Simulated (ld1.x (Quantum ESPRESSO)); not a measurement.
**Building the PAW potential for Fr (Z = 87) (Wu–Cohen, scalar-relativistic).**

Fr (Z = 87), PAW, made with ld1.x (Quantum ESPRESSO) 7.5 (Wu–Cohen, scalar-relativistic). Core [Xe] 4f14 5d10, reference 6s2 6p6 7s1 7p0. Waves: 6s (bound): rcut 2.50, rcutus 2.65 bohr; 7s (bound): rcut 2.50, rcutus 2.65 bohr; 6p (bound): rcut 4.05, rcutus 4.75 bohr; 7p (bound, empty): rcut 4.05, rcutus 4.75 bohr; 6d channel at 0.05 Ry: rcut 2.95, rcutus 3.45 bohr; 6d channel at 0.65 Ry: rcut 2.95, rcutus 3.45 bohr. Local part: all-electron potential smoothed inside 3.90 bohr (lloc = -1). Core correction: Bessel-smoothed model core inside 2.94 bohr. Augmentation charge: PSQ, inside the norm-conserving radii.

All-electron outer shells of the reference configuration (Wu–Cohen, scalar-relativistic, ld1.x):

```csv
shell,level (eV),outermost node (bohr),outermost maximum (bohr)
5d,-57.61,0.47,0.90
6s,-28.53,0.88,1.58
6p,-12.25,1.01,1.93
7s,-2.11,2.12,4.58
7p,-0.55,2.80,6.92
```

Problem. Does the generator finish with these settings?

Solution. Yes, a potential is produced and its reference levels are reproduced.

Problem. Is the overlap operator S = 1 + Σ q|β⟩⟨β| positive definite (Bessel basis up to 400 Ry)?

Solution. No: its lowest eigenvalue is -115.415, in the p channel, so the generalised eigenproblem breaks down once the basis is large enough.

Its largest configuration-test error is +89 meV (6s2 6p6 7s0 7p1). Test run stopped at test 4 of 5 (negative rho), 1 before it not solved. Not counted: 6s2 6p6 7s0 7p0 (solver errors, printed error -354 eV).

The ghost test of this file was not conclusive. Its overlap operator is not positive definite in a basis up to 400 Ry (lowest eigenvalue p -115.42, d -60.16), so the file is unfit for use: the generalised eigenproblem breaks down once the basis is large enough, and its test numbers describe a broken file.

Time and hardware: the run behind this needed 1.6 s on one thread (processor not recorded).
